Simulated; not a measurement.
Results of a calculation; reference values are marked as such.
Kinetic energies: the exact non-interacting value of the Kohn-Sham orbitals and orbital-free approximations, in hartree. Species: Yb+ [Xe] 4f14 6s1; Ne [Ne]; Rg [Rn] 5f14 6d10 7s1. Level of theory: non-relativistic Kohn-Sham, LDA (Slater exchange, Perdew-Wang correlation), spin-polarised, spherical densities, point nucleus (a radial shooting solver on a logarithmic mesh with Libxc functionals). Every spin shell is full or empty, so the densities are truly spherical. Functionals are evaluated on that one density, not self-consistently.

| functional | Yb+ | Ne | Rg |
|---|---|---|---|
| exact | 13382.6 | 127.737 | 40060.0 |
| Thomas-Fermi | 12728 | 116.78 | 38400 |
| TF + vW | 17687 | 206.22 | 51089 |
| TF + vW/9 | 13279 | 126.71 | 39810 |
| LC94 | 13375 | 127.46 | 40076 |
| revAPBEK | 13399 | 128.24 | 40127 |
| Perdew 92 | 13280 | 126.73 | 39813 |
| Thakkar | 13274 | 127.41 | 39715 |
| LKT | 15614 | 174.15 | 45695 |
| Ernzerhof | 13309 | 127.85 | 39880 |

Time and hardware: 3 timed runs behind this took 0.14 to 0.49 s of wall time each, on one thread (processor not recorded).
